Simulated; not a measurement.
A set of 12 reactions (group exchange), with CCSD(T)/CBS values in kJ/mol:

```tsv
reaction	ΔE
`Cl[CH2][GeH2][SeH]` + `C=NC` → `C=NC[SeH]` + `Cl[CH2][GeH3]`	104.6
`[CH3][Ge]([F])([F])[AlH2]` + `C=CC` → `C/C=[CH]/[AlH2]` + `[CH3][GeH]([F])[F]`	10.5
`C=C1CC1[SiH3]` + `F[SiH3]` → `[SiH3][SiH3]` + `C=C1CC1F`	225.0
`NC[SiH2][GeH3]` + `FCCl` → `ClC[SiH2][GeH3]` + `NCF`	-47.9
`[OH][SnH]([OH])[Cl]` + `F[SiH3]` → `[OH][SnH]([Cl])[SiH2]F` + H₂O	11.4
`C#[C][Ti]([Cl])([Cl])[Cl]` + `C[Se]CO` → `C[Se][Ti]([Cl])([Cl])[Cl]` + `C#CCO`	-94.3
`C=C(O)C=N` + `BF` → `C=C(O)BF` + `C=N`	2.3
`C[N](C)[AlH][F]` + `CF` → `F[CH2][AlH][F]` + `CNC`	124.1
`C[Si](C)(F)BF` + `C#CC#N` → `C[Si](C)(F)C#N` + `C#CBF`	-149.3
`[SiH3][O][Mg][O][SiH3]` + `C1O[SiH2]O1` → `[SiH3]C1O[SiH2]O1` + `[OH][Mg][O][SiH3]`	148.2
`C#C[Si](C#C)(C#C)C#C` + `F[SiH]([AlH2])S` → `C#C[Si](F)([AlH2])S` + `C#C[SiH](C#C)C#C`	-2.9
`CO[SiH2]OC` + `C[S][GeH3]` → `CO[SiH2][S][GeH3]` + `COC`	66.6
```

Gas-phase electronic energies from the program, PBE0-D4/def2-TZVP geometries. CCSD(T)/CBS is the MP2 limit (def2-TZVPP, def2-QZVPP) plus CCSD(T) − MP2 in def2-TZVPP, frozen cores. This one scheme is used for every species. Functionals use def2-TZVPP. B3LYP here is the variant with VWN-RPA as its local correlation; programs differ in this. def2 core potentials past Kr. For Ge, Mg, Se, Sn, Ti outer-core shells are correlated without core-valence functions, which leaves a few kJ/mol of doubt a bond. Scalar relativity is left out up to krypton. Each species was taken in one conformer, which may not be the lowest. Close contacts that the SMILES don't draw, and that count in the energies: S···Al 2.53 Å in `F[SiH]([AlH2])S`.

Problem. Give the mean, mean absolute and largest difference (level minus CCSD(T)/CBS, kJ/mol) for: r2SCAN-D4, PBE0-D4, B3LYP-D4, ωB97X-V, PBE, r2SCAN, B3LYP, HF/def2-TZVPP, CCSD/def2-TZVPP, CCSD(T)/def2-TZVPP, MP2/def2-QZVPP, SCS-MP2/def2-QZVPP, HF/CBS(def2), MP2/CBS(def2). (An estimate is asked.)

Solution. Computed: 
```tsv
level	mean	mean absolute	largest
r2SCAN-D4	0.0	5.5	-17.8
PBE0-D4	-2.8	9.0	-27.2
B3LYP-D4	-0.7	4.6	-14.1
ωB97X-V	-1.6	4.4	-17.2
PBE	-3.0	12.7	-40.5
r2SCAN	0.0	5.3	-18.8
B3LYP	-0.3	5.1	-18.7
HF/def2-TZVPP	1.2	10.8	24.8
CCSD/def2-TZVPP	0.4	3.0	11.9
CCSD(T)/def2-TZVPP	0.1	2.4	6.0
MP2/def2-QZVPP	1.9	5.9	21.4
SCS-MP2/def2-QZVPP	2.3	4.8	16.1
HF/CBS(def2)	1.8	11.5	27.6
MP2/CBS(def2)	1.7	5.8	22.6
```

The largest T1 diagnostic in the set is 0.025, for `C[Se][Ti]([Cl])([Cl])[Cl]` (customary mark 0.02).

CCSD(T)/CBS is a level of theory with its own doubt, and the functionals carry their triple-zeta basis error, so these figures describe this set and don't rank the functionals.

Wall times of runs on species here (3 to 13 atoms): PBE0-D4/def2-TZVPP single point (47 runs), 0.2 to 12 s each on 2 to 4 threads, plus one NVIDIA H100 GPU for 4 of the runs; wB97X-V/def2-TZVPP single point (47 runs), 0.5 to 18 s each on 2 to 4 threads, plus one NVIDIA H100 GPU for 4 of the runs; MP2/def2-QZVPP single point (40 runs), 4.5 to 38 s each on 2 to 4 threads, plus one NVIDIA H100 GPU for 4 of the runs; PBE0-D4/def2-TZVP vibrational analysis (39 runs), 0.8 s to 4.7 min each on 2 to 4 threads, plus one NVIDIA H100 GPU for 2 of the runs. They ran on various AMD EPYC, Arm Neoverse and Intel Xeon processors (where recorded). Some hosts and some GPUs were shared, and the program was a development build.
